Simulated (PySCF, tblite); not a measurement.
Species: C₇H₇PS₂.
Numbering: `[CH:1]#[C:2][CH2:3][P@@H:4](=[S:5])[c:6]1[cH:7][cH:8][s:9][cH:10]1` (hydrogens: H11 on C1; H12, H13 on C3; H14 on P4; H15 on C7; H16 on C8; H17 on C10)

The geometry is computed with GFN2-xTB (gas phase).

(1) What internal coordinates does the optimisation give?

Results:

(1) 
```tsv
bond	length (Å)	order
C1≡C2	1.197	triple
C2–C3	1.440	single
C3–P4	1.855	single
P4=S5	1.929	double
P4–C6	1.803	single
C6–C7	1.419	aromatic
C7–C8	1.354	aromatic
C8–S9	1.721	aromatic
S9–C10	1.711	aromatic
C6–C10	1.364	aromatic
C1–H11	1.049	single
C3–H12	1.096	single
C3–H13	1.097	single
P4–H14	1.402	single
C7–H15	1.076	single
C8–H16	1.072	single
C10–H17	1.072	single
```

Orders are formal, as drawn. A selection of angles:
```tsv
angle	degrees
C1–C2–C3	177.1
C2–C3–P4	111.5
C3–P4–S5	114.3
C3–P4–C6	105.5
S5–P4–C6	116.4
P4–C6–C7	122.7
P4–C6–C10	124.6
C7–C6–C10	112.6
C6–C7–C8	112.1
C7–C8–S9	112.2
C8–S9–C10	91.3
C6–C10–S9	111.8
```

Dihedral angles: C2–C3–P4–S5 -174° (antiperiplanar); C3–P4–C6–C7 -93° (anticlinal).

The C–P distances run from 1.803 Å (P4–C6, drawn single) to 1.855 Å (C3–P4, drawn single), a spread of 0.052 Å. P4 (phosphorus bonded to 2 C, S and H) is distorted tetrahedral (angles from 100.4° to 117.2°). The 5-membered ring C6–C7–C8–S9–C10 has internal angles of 91.3° to 112.6° (sum 540°, against 540° for a flat polygon); it is planar, 0.00 Å rms from its mean plane, widest ring torsion 0°. Of the pairs four or more bonds apart, C2···C10 is among the closest relative to their van der Waals radii: 3.40 Å, 100 % of the sum of Bondi's values. The C–C distances run from 1.197 Å (C1≡C2, drawn triple) to 1.440 Å (C2–C3, drawn single), a spread of 0.243 Å.

Point group: C1 (no symmetry element, even within 0.4 Å). Its GFN2-xTB frequencies are all real (lowest 19 cm⁻¹). One conformer, not necessarily the lowest.

Time and hardware: one of the runs behind this, the PBE0/pcSseg-1 NMR shielding run (17 atoms in its input), needed 1.9 min (wall time) on one thread (processor not recorded).
